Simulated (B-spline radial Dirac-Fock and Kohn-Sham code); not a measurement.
**Magnetic form factor of the 3d shell of Fm⁷³⁺**

System: Fm⁷³⁺, configuration [Ar] 3d9.

Level of theory: configuration-average Dirac-Fock orbitals; an atomic code on a B-spline grid. ⟨j_K⟩ is the integral of the 3d radial density with the spherical Bessel function j_K(4πsr), s = sin θ/λ.

```
s (Å⁻¹)    ⟨j0⟩    ⟨j2⟩    ⟨j4⟩
      0  1.0000  0.0000  0.0000
   0.06  0.9996  0.0002  0.0000
   0.08  0.9992  0.0003  0.0000
   0.09  0.9990  0.0004  0.0000
   0.12  0.9982  0.0007  0.0000
   0.14  0.9976  0.0010  0.0000
   0.18  0.9960  0.0016  0.0000
   0.22  0.9941  0.0024  0.0000
   0.27  0.9911  0.0035  0.0000
   0.33  0.9868  0.0053  0.0000
   0.41  0.9796  0.0081  0.0000
    0.5  0.9699  0.0120  0.0001
   0.62  0.9540  0.0182  0.0001
   0.76  0.9317  0.0269  0.0003
   0.94  0.8975  0.0400  0.0007
   1.15  0.8506  0.0577  0.0015
   1.42  0.7814  0.0828  0.0033
```

Radial moments of the shell: ⟨r²⟩ = 0.01661, ⟨r⁴⟩ = 0.0004659, ⟨r⁶⟩ = 1.978e-05 in powers of bohr.

Values without a named source are computed, but for edge energies of neutral atoms, which are taken from tables.
